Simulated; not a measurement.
Program: an electronic-structure code.

Input file:

```yaml
crystal:
  lattice:
    - [8.054832, 0.0, 0.0]
    - [0.0, 8.054832, 0.0]
    - [0.0, 0.0, 8.054832]
  atoms:
    - { symbol: C, position: [0.36753662, 0.23156066, 0.5973902] }
    - { symbol: O, position: [0.45233532, 0.24374561, 0.45659572] }
    - { symbol: H, position: [0.2403376, 0.27446726, 0.56168739] }
    - { symbol: H, position: [0.53904743, 0.15508535, 0.44408416] }
    - { symbol: H, position: [0.34340804, 0.09838317, 0.64288698] }
    - { symbol: H, position: [0.42959582, 0.30484601, 0.70322733] }
    - { symbol: C, position: [0.50019927, 0.61905975, 0.25759328] }
    - { symbol: O, position: [0.35074313, 0.55205859, 0.30898289] }
    - { symbol: H, position: [0.47445053, 0.75487013, 0.26277885] }
    - { symbol: H, position: [0.37924788, 0.4341199, 0.33449825] }
    - { symbol: H, position: [0.62131699, 0.59844924, 0.32836929] }
    - { symbol: H, position: [0.51498644, 0.59679336, 0.12138667] }
    - { symbol: C, position: [0.91737944, 0.24591441, 0.84296795] }
    - { symbol: O, position: [0.75366773, 0.20980123, 0.75781978] }
    - { symbol: H, position: [0.96195879, 0.12882984, 0.89201121] }
    - { symbol: H, position: [0.73294975, 0.32876821, 0.72672768] }
    - { symbol: H, position: [1.02251515, 0.30019825, 0.78094023] }
    - { symbol: H, position: [0.89091575, 0.32034036, 0.95403476] }
    - { symbol: C, position: [0.47525876, 0.14069251, 0.04762679] }
    - { symbol: O, position: [0.56180584, 0.01681186, -0.04401466] }
    - { symbol: H, position: [0.3812436, 0.1096166, 0.14706621] }
    - { symbol: H, position: [0.58834229, 0.08201291, -0.13918549] }
    - { symbol: H, position: [0.54976803, 0.23065987, 0.10600614] }
    - { symbol: H, position: [0.42180745, 0.21167055, -0.04030862] }
    - { symbol: C, position: [0.87916682, 0.11996871, 0.33588703] }
    - { symbol: O, position: [0.7253802, 0.023661, 0.37096322] }
    - { symbol: H, position: [0.84649767, 0.24285093, 0.30306061] }
    - { symbol: H, position: [0.75641533, -0.08725774, 0.35682866] }
    - { symbol: H, position: [0.95163415, 0.139226, 0.4501746] }
    - { symbol: H, position: [0.93984233, 0.08185271, 0.23410944] }
    - { symbol: C, position: [0.0686487, 0.71361727, 0.4924349] }
    - { symbol: O, position: [0.02769807, 0.6293146, 0.3412177] }
    - { symbol: H, position: [-0.03663594, 0.7093791, 0.55891136] }
    - { symbol: H, position: [0.13354956, 0.60777212, 0.28918737] }
    - { symbol: H, position: [0.16428857, 0.66752314, 0.56308215] }
    - { symbol: H, position: [0.09588711, 0.83887589, 0.47192178] }
basis:
  ecutwfc: 500.0
kpoints:
  mp_grid: { grid: [1, 1, 1] }
hamiltonian:
  xc: r2scan
  dispersion: d3bj
scf:
  occupations: { method: fermi_dirac, width: 0.05 }
  lower_state_search: "off"
  max_iter: 67
md:
  timestep: 0.75
  n_steps: 25
  ensemble: nvt_langevin
  initial_velocities: maxwell_boltzmann
  seed: 953319
```

Command:

```bash
$ dft run input.yaml --threads 1 --pin off --max-ram 3072MiB --backend cpu --events-out ev --progress --plain --runs-dir out
```

Task: Does this input run?

Result: The program refused the input.

```
Error: invalid value for `md.temperature`: is required — the nvt_* ensembles, npt_langevin and the maxwell_boltzmann velocity draw need a target temperature in K
```

Time and hardware: the r2SCAN-D3(BJ) dynamics run behind this (36 atoms in its input) lasted 0.03 s of wall time on one thread of Intel Xeon Platinum 8259CL (Skylake/Cascade Lake). The host was shared with other jobs. The program was a development build.
